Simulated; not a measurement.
Values are calculated unless marked as measured or tabulated.
Species: Fl. Configuration: [Rn] 5f14 6d10 7s2 7p2 (a chosen configuration; the ground configuration is not known). Level of theory: scalar-relativistic Kohn-Sham, PBE, spin-polarised, spherical densities, point nucleus; open shells are filled with parallel spins first (spin-orbit coupling, left out, can overturn this in heavy ions); hard spherical wall at 20 bohr (a radial shooting solver on a logarithmic mesh with Libxc functionals).

Unscreened Slater integrals over Kohn-Sham orbitals (eV). They are taken over the spin-up orbitals. Empty in this configuration: 7d.

| integral | value |
|---|---|
| F0(7p,7p) | 6.9199 |
| F2(7p,7p) | 3.6672 |
| F0(7p,7s) | 8.2536 |
| G1(7p,7s) | 3.6565 |
| F0(7p,6d) | 8.6607 |
| F2(7p,6d) | 2.7085 |
| G1(7p,6d) | 1.2260 |
| G3(7p,6d) | 0.94929 |
| F0(7p,6p) | 8.9113 |
| F2(7p,6p) | 1.8260 |
| G0(7p,6p) | 0.25267 |
| G2(7p,6p) | 0.35092 |
| F0(7p,7d) | 3.1060 |
| F2(7p,7d) | 0.76527 |
| G1(7p,7d) | 0.49578 |
| G3(7p,7d) | 0.29836 |
| F0(7s,7s) | 11.350 |
| F0(7s,6d) | 12.840 |
| G2(7s,6d) | 4.4401 |
| F0(7s,6p) | 13.770 |
| G1(7s,6p) | 1.6792 |
| F0(7s,7d) | 3.1541 |
| G2(7s,7d) | 0.044816 |
| F0(6d,6d) | 15.833 |
| F2(6d,6d) | 8.4145 |
| F4(6d,6d) | 5.6508 |
| F0(6d,6p) | 18.108 |
| F2(6d,6p) | 8.9559 |
| G1(6d,6p) | 10.097 |
| G3(6d,6p) | 6.3811 |
| F0(6d,7d) | 3.1682 |
| F2(6d,7d) | 0.21164 |
| F4(6d,7d) | 0.051875 |
| G0(6d,7d) | 0.023420 |
| G2(6d,7d) | 0.028257 |
| G4(6d,7d) | 0.022656 |
| F0(6p,6p) | 22.109 |
| F2(6p,6p) | 12.126 |
| F0(6p,7d) | 3.1792 |
| F2(6p,7d) | 0.12630 |
| G1(6p,7d) | 0.039876 |
| G3(6p,7d) | 0.026957 |
| F0(7d,7d) | 2.4698 |
| F2(7d,7d) | 1.3299 |
| F4(7d,7d) | 0.87630 |

Derived for the open shells (J is the average intra-shell exchange parameter used in DFT+U). 7p: J = F2/5 = 0.7334 eV.

Cost: the calculation behind this took 0.47 s of wall time on one thread (processor not recorded).
